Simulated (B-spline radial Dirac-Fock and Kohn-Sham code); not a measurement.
## Binding energies of Ds⁶⁶⁺

System: darmstadtium as Ds⁶⁶⁺ in the configuration [Kr] 4d8 (predicted ground configuration); nuclear rms radius 6.0522 fm (A = 282).

Input of the calculation (task.json; shells as n, l, electrons):

```json
{"items": [{
  "Z": 110,
  "q": 66,
  "cfg": [[1, 0, 2], [2, 0, 2], [2, 1, 6], [3, 0, 2], [3, 1, 6], [3, 2, 10], [4, 0, 2], [4, 1, 6], [4, 2, 8]],
  "A": 282,
  "rrms": 6.0522,
  "do": ["binding"]
}]}
```

Launch: `python xray_run.py task.json out`

These are calculated numbers from an atomic code on a B-spline grid; the model is Dirac-Fock ΔSCF + Breit + QED. Electron correlation is not included. Energies are counted from the vacuum level. Subshells whose hole state is unreliable or did not converge are left out.

All terms are in eV, carry their sign (relaxation lowers the binding energy) and add up to the binding energy; ⟨r⟩ is the mean radius of the orbital in the initial state.

```tsv
subshell	−ε (Koopmans)	relaxation	Gaunt	retardation	self-energy	vacuum polarisation	binding energy	⟨r⟩ (bohr)
1s	187168.6	-86.12	-1021.19	99.02	-746.85	252.20	185665.7	0.010
2s	41041.4	-35.50	-142.73	12.42	-141.25	47.93	40782.3	0.042
2p1/2	39988.6	-43.04	-233.14	17.46	-29.38	11.21	39711.7	0.033
2p3/2	30191.5	-32.09	-130.30	34.34	-12.75	-1.23	30049.5	0.046
3s	13817.3	-10.39	-33.18	3.25	-33.34	11.79	13755.4	0.109
3p1/2	13328.9	-11.98	-51.36	3.07	-7.92	3.10	13263.8	0.101
3p3/2	10901.0	-8.55	-28.80	7.82	-3.97	-0.39	10867.1	0.123
4s	6303.5	-1.84	-11.08	1.24	-10.81	3.84	6284.8	0.224
4p1/2	6070.4	-2.08	-16.50	1.12	-2.53	1.04	6051.5	0.219
4p3/2	5267.1	-1.45	-9.20	2.73	-1.34	-0.13	5257.7	0.251
4d	4839.0	-1.59	-5.72	0.95	0.26	-0.13	4832.8	0.247
```

For the deepest level, K (1s), the Breit terms make up -0.497 % of the binding energy, QED -0.266 % and orbital relaxation -0.046 %.

Spin-orbit splittings: 2p 9662.3 eV, 3p 2396.8 eV, 4p 793.8 eV.

Going to the tabulated ground configuration of the next ion removes an electron from N4,5 (4d), computed at 4832.8 eV. NIST lists 4770 ± 40 eV as the ionisation energy of this species (theoretical), -62.76 eV from the computed value. Where a p, d or f shell is open in either ion the computed value averages over both j values and all terms, while the table refers to the lowest levels; that difference holds spin-orbit splitting (largest in heavy or highly charged ions), term energies where several electrons share open shells, and correlation, and it can reach 10 % or more.
